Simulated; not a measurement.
Spin states of NbH, started linear. Each multiplicity (1, 3, 5, 7) was relaxed separately from this start (or a copy with other small noise):

```xyz
2

Nb    -0.0108    -0.0081    -0.9820
H      0.0108     0.0081     0.9820
```

Charge 0. Energies are electronic, without zero-point terms. Only these multiplicities were tried. The multiplicity alone is fixed; the spatial state is the one that the search reached.

Results with PBE/def2-TZVP with def2 ECPs (unrestricted):

```
state                          ΔE (kcal/mol)   <S²>  point group     bonding  Hessian
-----------------------------  -------------  -----  -----------  ----------  -------
broken-symmetry M_S = 0 state           20.0   1.84          C∞v  same bonds  minimum
triplet                                 14.0   2.81          C∞v  same bonds  minimum
quintet                                  0.0   6.01          C∞v  same bonds  minimum
septet                                  64.5  12.00          C∞v  same bonds  minimum
```

- broken-symmetry M_S = 0 state: Distances (Å): Nb1–H2 1.747.
- triplet: Bonds (Å): Nb1–H2 1.758.
- quintet: Bonds (Å): Nb1–H2 1.766.
- septet: Distances (Å): Nb1–H2 2.270.

Spin–orbit coupling is left out, which matters for heavy atoms.
broken-symmetry M_S = 0 state: With <S²> = 1.84, this M_S = 0 solution mixes singlet and higher spin states and is not a pure singlet.
triplet: <S²> is 2.81 against 2.00 for a pure state, so the energy is that of a mixture of spin states.
